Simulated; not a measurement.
The numbers below are computed, except where a source is named.
The astatine ion At3+, configuration [Hg] 6p2 (the NIST ground configuration). Level of theory: Dirac Kohn-Sham, PBE, spin-unpolarised, spherical densities, point nucleus; open shells are shared between the two j in proportion to 2j + 1 (a radial shooting solver on a logarithmic mesh with Libxc functionals). Some entries of the table are withheld. Estimate them.

orbital      occ.  eigenvalue (eV)  <r^2> (bohr^2)
1s1/2           2        -95789.14             (1)
2s1/2           2        -17373.36        0.004850
2p1/2           2        -16704.96        0.003395
2p3/2           4        -14104.17        0.004571
3s1/2           2        -4261.104         0.03139
3p1/2           2        -3959.181         0.02843
3p3/2           4        -3372.853         0.03470
3d3/2           4        -2882.970         0.02633
3d5/2           6        -2759.728         0.02801
4s1/2           2              (2)          0.1489
4p1/2           2              (3)          0.1503
4p3/2           4              (4)          0.1802
4d3/2           4        -533.9228          0.1847
4d5/2           6        -506.6274          0.1947
4f5/2           6        -227.7562          0.2044
4f7/2           8        -221.2610          0.2101
5s1/2           2        -216.0885          0.6969
5p1/2           2              (5)          0.7834
5p3/2           4              (6)          0.9513
5d3/2           4         -71.8154             (7)
5d5/2           6         -67.8537             (8)
6s1/2           2         -47.1774           3.816
6p1/2    0.666667              (9)           4.960
6p3/2     1.33333             (10)           6.021

Answer. 
(1) 1s1/2 <r^2> (bohr^2): 0.0003248
(2) 4s1/2 eigenvalue (eV): -1026.725
(3) 4p1/2 eigenvalue (eV): -894.3776
(4) 4p3/2 eigenvalue (eV): -747.9511
(5) 5p1/2 eigenvalue (eV): -168.8482
(6) 5p3/2 eigenvalue (eV): -138.9979
(7) 5d3/2 <r^2> (bohr^2): 1.370
(8) 5d5/2 <r^2> (bohr^2): 1.460
(9) 6p1/2 eigenvalue (eV): -35.3828
(10) 6p3/2 eigenvalue (eV): -31.1679

Time and hardware: the calculation behind this took 0.22 s of wall time on one thread (processor not recorded).
